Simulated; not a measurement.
Consider the formal exchange of groups at a C–C bond: `C=CCCO` + trisilane → `C=C[SiH]([SiH3])[SiH3]` + ethanol.

Program: an electronic-structure code. Geometries: PBE0-D4/def2-TZVP. ΔE: electronic, gas phase. CCSD(T)/CBS adds triple-zeta CCSD(T) − MP2 to the extrapolated MP2 energy (def2 sets, frozen cores). Functionals use def2-TZVPP. B3LYP here is the variant with VWN-RPA as its local correlation; programs differ in this. Each species was taken in one conformer, which may not be the lowest.

`C=CCCO`:

Z-matrix (Å, degrees):
```
C
C 1 1.498
C 1 1.516 2 114.9
H 1 1.098 2 108.8 3 -123.0
H 1 1.096 2 108.9 3 122.3
C 2 1.328 1 126.5 3 14.1
H 2 1.088 1 115.3 3 -166.1
O 3 1.410 1 112.7 2 65.4
H 3 1.092 1 109.6 2 -176.7
H 3 1.100 1 110.1 2 -59.3
H 6 1.083 2 121.0 1 179.4
H 6 1.086 2 122.6 1 0.5
H 8 0.962 3 107.6 1 -50.2
```

`[SiH3][SiH2][SiH3]`:

Z-matrix (Å, degrees):
```
Si
Si 1 2.338
H 1 1.488 2 109.8
H 1 1.488 2 111.3 3 120.4
H 1 1.488 2 109.8 3 -119.2
Si 2 2.338 1 110.3 3 59.6
H 2 1.490 1 109.6 3 -179.6
H 2 1.490 1 109.6 3 -61.1
H 6 1.488 2 109.8 1 -59.5
H 6 1.488 2 109.8 1 59.7
H 6 1.488 2 111.3 1 -179.9
```

`C=C[SiH]([SiH3])[SiH3]`:

```xyz
15

C    -0.006    2.000    1.863
C    -0.191    1.444    0.669
Si    0.174   -0.344    0.288
Si   -1.771   -1.445   -0.413
Si    1.773   -0.510   -1.415
H    -0.230    3.046    2.053
H     0.378    1.431    2.706
H    -0.579    2.070   -0.135
H     0.696   -0.997    1.524
H    -1.468   -2.858   -0.770
H    -2.321   -0.766   -1.618
H    -2.811   -1.433    0.651
H     2.019   -1.937   -1.760
H     1.276    0.187   -2.634
H     3.062    0.113   -1.010
```

`CCO`:

Cartesian coordinates in Å:
```
C 0.273 -0.494 -0.717
C 0.089 0.104 0.660
O -0.520 1.378 0.629
H 0.791 -1.455 -0.658
H 0.857 0.175 -1.352
H -0.692 -0.669 -1.203
H 1.059 0.256 1.139
H -0.481 -0.585 1.299
H -1.377 1.291 0.202
```

| level | ΔE (kJ/mol) | difference from CCSD(T)/CBS |
| --- | --- | --- |
| PBE-D4 | -28.4 | -1.0 |
| r2SCAN-D4 | -27.9 | -0.5 |
| PBE0-D4 | -26.8 | 0.6 |
| B3LYP-D4 | -30.5 | -3.1 |
| ωB97X-V | -24.0 | 3.4 |
| PBE | -27.7 | -0.3 |
| r2SCAN | -27.4 | 0.0 |
| PBE0 | -25.8 | 1.6 |
| HF/def2-TZVPP | -27.3 | 0.1 |
| SCS-MP2/def2-TZVPP | -28.2 | -0.8 |
| CCSD(T)/def2-TZVPP | -25.8 | 1.6 |
| MP2/def2-QZVPP | -29.5 | -2.1 |
| SCS-MP2/def2-QZVPP | -29.3 | -1.9 |
| HF/CBS(def2) | -27.6 | -0.2 |
| MP2/CBS(def2) | -30.1 | -2.7 |
| CCSD/CBS(def2) | -26.8 | 0.6 |
| CCSD(T)/CBS | -27.4 | 0 |

Largest T1 diagnostic among the species: 0.013.

CCSD(T)/CBS has its own doubt, a few kJ/mol and more with outer-core shells, so smaller differences from it don't rank the levels.

Wall times of runs on species here (9 to 15 atoms): PBE-D4/def2-TZVPP single point (4 runs), 1.1 to 2.9 s each on 2 to 4 threads, plus one NVIDIA H100 GPU for one of the runs; r2SCAN-D4/def2-TZVPP single point (4 runs), 1.8 to 4.6 s each on 2 to 4 threads, plus one NVIDIA H100 GPU for one of the runs; MP2/def2-QZVPP single point (4 runs), 3.2 to 35 s each on 2 to 4 threads, plus one NVIDIA H100 GPU for one of the runs; PBE0-D4/def2-TZVP vibrational analysis (2 runs), 52 to 63 s each on 2 to 4 threads. They ran on various AMD EPYC, Arm Neoverse and Intel Xeon processors (where recorded). Some hosts and some GPUs were shared with other jobs. The program was a development build.
